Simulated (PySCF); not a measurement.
Static polarisabilities and like-pair C6 coefficients by linear response at CAM-B3LYP/def2-SVPD (PySCF, frozen core in the response, non-relativistic, gas phase), PBE0-D3(BJ)/def2-SVP geometries, one conformer each; atomic units unless stated. Spin–orbit coupling is left out although an atom past zinc is present.

```json
{"label": "P", "species": "`FP=[Si](F)F`", "α": "54.4", "C6": "977.4"}
{"label": "Q", "species": "`C/C=C\\[PH2+]CC(C)=O`", "α": "94.6", "C6": "3671"}
{"label": "R", "species": "`Cc1ccc[nH]1`", "α": "65.3", "C6": "1702"}
{"label": "S", "species": "`FC(F)=C(F)C1CC=CC1`", "α": "81.9", "C6": "2976"}
{"label": "T", "species": "`C=C(C)C=[Se]`", "α": "85.7", "C6": "2255"}
```

Estimate the unlike-pair coefficients by the rule C6(AB) = 2·C6(AA)·C6(BB) / [C6(AA)·αB/αA + C6(BB)·αA/αB], and compare with the geometric mean, for PR, PS, PT, QR, QS, RS, RT and ST.

| pair | combination rule | geometric mean | ratio |
| --- | --- | --- | --- |
| PR | 1284 | 1290 | 0.995 |
| PS | 1687 | 1705 | 0.989 |
| PT | 1483 | 1484 | 0.999 |
| QR | 2499 | 2499 | 1.000 |
| QS | 3303 | 3305 | 0.999 |
| RS | 2247 | 2250 | 0.999 |
| RT | 1942 | 1959 | 0.991 |
| ST | 2547 | 2590 | 0.983 |

The rule is exact for one-pole polarisabilities and never exceeds the geometric mean; the two meet where both partners have the same effective excitation energy. These unlike-pair values are estimates, not computed integrals.

Cost: 5 timed runs behind this (TDDFT CAM-B3LYP/def2-SVPD; inputs of 5 to 20 atoms) took 19 s to 8.4 min of wall time each (median 48 s), on one thread of various AMD EPYC, Arm Neoverse and Intel Xeon processors (where recorded). Some hosts were shared with other jobs.
